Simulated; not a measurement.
Reactions of C4H8O, SMILES `CC(C)C=O`.

Calculated with an electronic-structure code (gas phase, PBE0-D4/def2-TZVP geometries, no zero-point term in ΔE). CCSD(T)/CBS adds triple-zeta CCSD(T) − MP2 to the extrapolated MP2 energy (def2 sets, frozen cores). This one scheme is used for every species. Functionals use def2-TZVPP. Elements past krypton have def2 core potentials. For Cd, Sn, Zr outer-core shells are correlated without core-valence functions, which leaves a few kJ/mol of doubt a bond. Each species was taken in one conformer, which may not be the lowest.

```json
{"reaction": "`CC(C)C=O` + `S=CS` → `CSC=S` + `CCC=O`", "PBE-D4 (kJ/mol)": "4"}
{"reaction": "`CC(C)C=O` + `[SH][Cd][Cl]` → `C[S][Cd][Cl]` + `CCC=O`", "PBE-D4 (kJ/mol)": "26"}
{"reaction": "`CC(C)C=O` + `C[NH][SnH2][OH]` → `C[NH][SnH2][O]C` + `CCC=O`", "PBE-D4 (kJ/mol)": "63"}
{"reaction": "`CC(C)C=O` + `[SnH4]` → `C[CH](C)[SnH3]` + `C=O`", "PBE-D4 (kJ/mol)": "33"}
{"reaction": "`CC(C)C=O` + acetylene → `C#CC=O` + propane", "PBE-D4 (kJ/mol)": "-3"}
{"reaction": "`CC(C)C=O` + `BC` → `BCC=O` + propane", "PBE-D4 (kJ/mol)": "1"}
{"reaction": "`CC(C)C=O` + `C[O][Zr]([NH2])([Cl])[O]C` → `C[O][Zr]([Cl])([NH]C(C)C)[O]C` + `C=O`", "PBE-D4 (kJ/mol)": "56"}
```

Give the CCSD(T)/CBS values in the same order. (Best estimate.)

The calculation gave: 11, 33, 67, 23, 11, 5, 52 kJ/mol.

Largest T1 diagnostic: 0.018, for `S=CS`.

Wall times of runs on species here: PBE0-D4/def2-TZVP vibrational analysis (15 runs), 4 s to 4.4 min each. They ran on 2 to 4 threads of various AMD EPYC, Arm Neoverse and Intel Xeon processors (where recorded), plus one NVIDIA H100 GPU for one of the runs. Some shared hosts and GPUs; development build.
